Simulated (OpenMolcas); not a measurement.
# Computed transition rates of Yb4+

* Program: OpenMolcas
* Method: CASSCF
* Basis: ANO-RCC-VTZP [8s7p5d3f2g1h]
* Scalar Hamiltonian: X2C, point nucleus
* Active space: 12 electrons in 7 orbitals (4f)
* State averaging: 2S+1 = 3 even, 21 roots; 2S+1 = 1 even, 27 roots kept (CI in the orbitals of an earlier block)
* Spin-orbit coupling: state interaction with AMFI integrals over the reference wave functions, term energies averaged over their components

Rates come from the transition moments of the reference wave functions (E1 and E2 in the length form). At fixed line strength A goes as λ^-3 for E1 and M1 and as λ^-5 for E2, so a rate at the computed wavelength can be rescaled to the measured one. Measured vacuum wavelengths follow from level energies in the list in Tchang-Brillet, Wyart, Meftah and Ait Mammar, Atoms 6, 52 (2018). Branching counts decays inside the model space alone, at computed energies, and the table is only a selection of the E2 and M1 lines, drawn from those between levels with measured partners.

| Upper | Lower | Type | λ computed (nm) | λ measured (nm) | Miss in energy % | A computed (s-1) | A rescaled (s-1) | Branching % |
| --- | --- | --- | --- | --- | --- | --- | --- | --- |
| 4f¹² ³F₂ | 4f¹² ³F₃ | M1 | 7575 | 19800 | +161.4 | 6.91e-02 | 3.87e-03 | 98.3 |
| 4f¹² ³F₃ | 4f¹² ³H₄ [57 %] | M1 | 3215 | 5083 | +58.1 | 2.64e-01 |  | 1.4 |
| 4f¹² ³H₄ [57 %] | 4f¹² ³H₅ | M1 | 1818 | 2072 | +14.0 | 3.10e+00 | 2.09e+00 | 32.7 |
| 4f¹² ¹G₄ [56 %] | 4f¹² ³F₃ | M1 | 1494 | 1279 | -14.4 | 7.28e-01 |  | 1.5 |
| 4f¹² ³H₅ | 4f¹² ³H₆ | M1 | 1039 | 1044 | +0.5 | 2.37e+01 | 2.34e+01 | 99.8 |
| 4f¹² ¹G₄ [56 %] | 4f¹² ³H₄ [57 %] | M1 | 1020 | 1022 | +0.2 | 9.36e+00 |  | 19.0 |
| 4f¹² ¹G₄ [56 %] | 4f¹² ³H₅ | M1 | 653.4 | 684.3 | +4.7 | 3.70e+01 |  | 75.2 |
| 4f¹² ³P₁ | 4f¹² ³F₂ | M1 | 330.6 | 413.2 | +25.0 | 5.87e+00 |  | 31.9 |
| 4f¹² ³P₁ | 4f¹² ³F₂ | E2 | 330.6 | 413.2 | +25.0 | 1.09e-01 | 3.57e-02 | 0.6 |
| 4f¹² ³P₁ | 4f¹² ³F₃ | E2 | 316.7 | 404.7 | +27.8 | 4.39e-01 | 1.29e-01 | 2.4 |
| 4f¹² ³P₀ | 4f¹² ³F₂ | E2 | 314.4 | 436.4 | +38.8 | 6.77e-01 | 1.31e-01 | 77.0 |
| 4f¹² ³P₂ [70 %] | 4f¹² ³F₃ | M1 | 306.2 | 373.9 | +22.1 | 2.61e+01 |  | 52.5 |
| 4f¹² ¹I₆ | 4f¹² ³H₅ | M1 | 280.7 | 339.5 | +20.9 | 7.25e+00 |  | 25.9 |
| 4f¹² ³P₂ [70 %] | 4f¹² ³H₄ [57 %] | E2 | 279.6 | 348.3 | +24.6 | 2.94e-01 | 9.80e-02 | 0.6 |
| 4f¹² ¹I₆ | 4f¹² ³H₆ | M1 | 221 | 256.2 | +15.9 | 2.07e+01 |  | 73.9 |

Spin-changing lines and M1 lines between different terms are not rescaled, since their strength hangs on the term gaps too.

The largest correction is for 4f¹² ³F₂ → 4f¹² ³F₃ (M1): 6.91e-02 × (7575 / 19800)^3 = 3.87e-03 s-1, a factor of 0.056.

The computed rate and branching of 4f¹² ³H₅ → 4f¹² ³H₆ give the upper level a radiative lifetime of 0.998 / 2.37e+01 s-1 = 4.21e-02 s, counting decays inside the model space alone. The rescaled rate gives about 4.3e-02 s.

For one more line the measured list puts the level computed as upper below the other, so the measured gap is negative; if the levels are paired rightly, there is no emission in this direction.

| Upper | Lower | Type | Gap computed (cm-1) | Gap measured (cm-1) | Miss (cm-1) | A computed (s-1) |
| --- | --- | --- | --- | --- | --- | --- |
| 4f¹² ³P₀ | 4f¹² ³P₁ | M1 | 1551 | -1289 | +2840 | 2.02e-01 |

The computed order of these levels differs from the measured one, and where term gaps are wrong the rates of spin-changing lines can be off by large factors.

A closer look at single computed levels and their measured partners. Energies are in cm⁻¹, and the miss is computed minus measured.

| Level | Measured | Computed | Miss | Term weight % | Paired by | Pair |
| --- | --- | --- | --- | --- | --- | --- |
| 4f¹² ³H₄ | 14405 | 15129 | +724 | 57 | name (listed term from a fit) | firm |
| 4f¹² ³F₃ | 16372 | 18240 | +1868 | 100 | name (listed term from a fit) | firm |
| 4f¹² ³F₂ | 16877 | 19560 | +2683 | 83 | name (listed term from a fit) | firm |
| 4f¹² ³P₁ | 41081 | 49811 | +8730 | 100 | name (listed term from a fit) | firm |
| 4f¹² ³P₀ | 39792 | 51363 | +11571 | 100 | name (listed term from a fit) | firm |

"Name" means that the configuration has one term of that name, and list and calculation one level of it with that J. These measured values were read from a digital text, not a scan. As paired, the computed order differs from the listed one for the levels of 4f¹² ³P. The spin-orbit step lacks a higher ¹S term of 4f¹², which would mix with 4f¹² ³P₀ and lower it. The pairing is firm, so the calculation misses by these amounts.

These are rates of the free ion; in crystals, glasses and complexes forced electric-dipole and non-radiative decay shorten such lifetimes by orders of magnitude. No measured rate stands beside these. Rescaling mends the energy factor alone: line strengths can still be far off where a level mixes with configurations outside the active space, and weak or spin-changing lines hang on small mixing coefficients that depend on the term gaps too, so rescaling need not improve them.

Terms from blocks run as CI alone lack orbitals of their own. Computed and measured levels are paired by configuration, term and J, however far they differ. A level stays unpaired where the measured list used here lacks it, where its name finds no single partner or where under 55 % of it is one term. A level without a partner can miss by more than the paired ones, and the real levels can be mixed otherwise than the computed ones. Levels of configurations outside the active space are missing.

The term weight is that of the spin-free term in the level, not the purity of its configuration. A share in square brackets marks a mixed level and gives the weight of the term that names it.

Time and hardware: the OpenMolcas run behind this needed 56 s of wall time on one thread of AMD EPYC 7571. The command was `OMP_NUM_THREADS=1 MOLCAS_MEM=2252 MOLCAS_PROJECT=a pymolcas a.inp > a.log`. The host was shared with other jobs, which can slow a run.
